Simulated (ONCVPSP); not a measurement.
## tantalum (Ta): ONCV pseudisation with PBEsol, fully relativistic reference atom.

| Quantity | Value |
| --- | --- |
| Element | tantalum (Ta) |
| Generator | ONCVPSP 4.0.1 |
| Type | optimised norm-conserving Vanderbilt (ONCV) |
| Functional | PBEsol |
| Relativity | fully relativistic |
| Frozen core | [Xe] 4f14 |
| Valence charge | 5 |
| Reference configuration | 5d3 6s2 |
| Partial waves | 6s: rc 2.40 bohr, ncon 4, nbas 8, qcut 2.7 1/bohr, 1 projector; p scattering state at 0.14 Ha: rc 2.25 bohr, ncon 4, nbas 7, qcut 4.4 1/bohr, 1 projector; 5d: rc 1.85 bohr, ncon 4, nbas 7, qcut 4.6 1/bohr, 2 projectors, debl 2.6 Ha; f scattering state at 0.21 Ha: rc 2.55 bohr, ncon 4, nbas 8, qcut 4.3 1/bohr, 2 projectors, debl 3.3 Ha |
| Local potential | polynomial inside 1.45 bohr (lpopt 5, dvloc0 3 Ha) |
| Core correction | Teter function fitted to the true core (icmod 2), fcfact 0.5 |

Open shells are filled in proportion to 2j + 1.

All-electron outer shells of the reference configuration (PBEsol, scalar-relativistic, ld1.x):

```tsv
shell	level (eV)	outermost node (bohr)	outermost maximum (bohr)
4f	-24.73	–	0.44
6s	-5.47	1.32	2.78
5d	-3.62	0.65	1.58
```

(1) Does the generator finish with these settings?

Results:

(1) No. ONCVPSP 4.0.1 stopped with "ERROR pspot: first pseudo wave function has node, program will stop": the optimised pseudo-wave of the first projector has a node, so the radial equation cannot be inverted for a potential. It happened in the s channel.

The ONCVPSP run behind this lasted 0.61 s of wall time on one thread (processor not recorded).
